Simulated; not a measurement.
Reactions of CH₆ClOSbSi (`C[O][Sb]([SiH3])[Cl]`).

Computed with an electronic-structure code on PBE0-D4/def2-TZVP structures; ΔE is electronic, products minus reactants. CCSD(T)/CBS adds triple-zeta CCSD(T) − MP2 to the extrapolated MP2 energy (def2 sets, frozen cores). This one scheme is used for every species, atoms too. For atomizations the MP2-based limit and the directly extrapolated one differ by several kJ/mol either way, and by 10 to 25 for some Ge, Se and Sn compounds, so smaller differences from it don't rank the levels. Functionals use def2-TZVPP. B3LYP here is the variant with VWN-RPA as its local correlation; programs differ in this. Open shells (•) are unrestricted, without spin–orbit coupling. Spin–orbit coupling would lower the free atoms: a little for C, Cl, O, Si. Elements past krypton have def2 core potentials. For Sb outer-core shells are correlated without core-valence functions, so the limit isn't a true one: a few kJ/mol of doubt a bond, and 10 to 20 or more in all where bonds break to atoms. One conformer a species, not always the lowest.

```csv
reaction,B3LYP-D4 (kJ/mol),revPBE-D4 (kJ/mol),ωB97M-V (kJ/mol),B2PLYP (kJ/mol),CCSD(T)/CBS(def2) (kJ/mol)
`C[O][Sb]([SiH3])[Cl]` + HCl → `C[O][Sb]([Cl])[Cl]` + SiH₄,-85,-77,-84,-85,-80
`C[O][Sb]([SiH3])[Cl]` → `[SiH3][SbH][Cl]` + `C=O`,123,123,123,116,129
`C[O][Sb]([SiH3])[Cl]` → C• + Cl• + 6 H• + O• + Sb• + Si•,3467,3430,3458,3404,3474
`C[O][Sb]([SiH3])[Cl]` + H₂ → `C[O][SbH][SiH3]` + HCl,77,80,70,69,73
`C[O][Sb]([SiH3])[Cl]` + H₂ → `[SiH3][SbH][Cl]` + CH₃OH,6,12,-2,0,4
`C[O][Sb]([SiH3])[Cl]` + ethanol → `CC[O][Sb]([SiH3])[Cl]` + CH₃OH,-3,-2,-1,0,-3
`C[O][Sb]([SiH3])[Cl]` + H–F → `[F][Sb]([SiH3])[Cl]` + CH₃OH,-26,-22,-28,-26,-17
`C[O][Sb]([SiH3])[Cl]` + CH₃OH → `C[O][Sb]([SiH3])[O]C` + HCl,66,64,66,64,63
`C[O][Sb]([SiH3])[Cl]` + HCl → `[SiH3][Sb]([Cl])[Cl]` + CH₃OH,-56,-54,-56,-54,-53
`C[O][Sb]([SiH3])[Cl]` → `C[O]`• + `[SiH3][Sb][Cl]`•,275,275,282,279,309
```

Largest T1 diagnostic: 0.019, for `C[O]`•.

Wall times of runs on species here (2 to 15 atoms): revPBE-D4/def2-TZVPP single point (17 runs), 0.1 to 7 s each on 2 to 4 threads, plus one NVIDIA H100 GPU for 2 of the runs; PBE0-D4/def2-TZVP vibrational analysis (17 runs), 0.15 s to 7 min each on 2 to 4 threads, plus one NVIDIA H100 GPU for 2 of the runs. They ran on various AMD EPYC, Arm Neoverse and Intel Xeon processors (where recorded). Some hosts and some GPUs were shared, so the times are rough. The program was a development build.
